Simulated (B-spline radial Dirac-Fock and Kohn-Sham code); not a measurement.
Energy-loss ionisation edge N1 (4s) of Ra

System: neutral radium, [Rn] 7s2. Calculated with a radial B-spline solver, using the first Born approximation with generalised oscillator strengths from a Dirac-Hartree-Slater potential (longitudinal and transverse terms; continuum final states only, so no white lines or fine structure). The edge is taken at 1208.0 eV (tabulated value).

Partial cross sections σ(β, Δ) in barn, integrated over a window Δ above the edge and up to the collection semi-angle β, for parallel illumination:

```csv
E₀ (kV),β (mrad),Δ = 25 eV,Δ = 50 eV,Δ = 100 eV,Δ = 200 eV,Δ = 300 eV
80,5,2.00,3.87,7.20,12.6,16.8
80,10,5.84,11.3,21.2,37.7,50.7
80,20,12.5,24.3,46.1,83.3,114
80,50,24.2,47.1,90.1,167,232
100,20,12.6,24.5,46.6,84.5,116
100,50,22.8,44.3,85.0,158,220
120,5,2.77,5.36,10.0,17.7,23.6
120,20,12.6,24.5,46.5,84.7,116
120,100,29.6,57.7,112,216,312
200,5,?,?,?,?,?
200,50,19.1,37.2,71.8,136,193
300,5,4.90,9.54,18.0,32.5,44.1
300,20,12.2,23.8,45.4,83.8,116
300,50,17.9,34.9,67.6,129,185
```

Q: Give the row for 200 kV and 5 mrad.

A: 3.92 b for 25 eV, 7.60 b for 50 eV, 14.3 b for 100 eV, 25.5 b for 200 eV, 34.3 b for 300 eV.
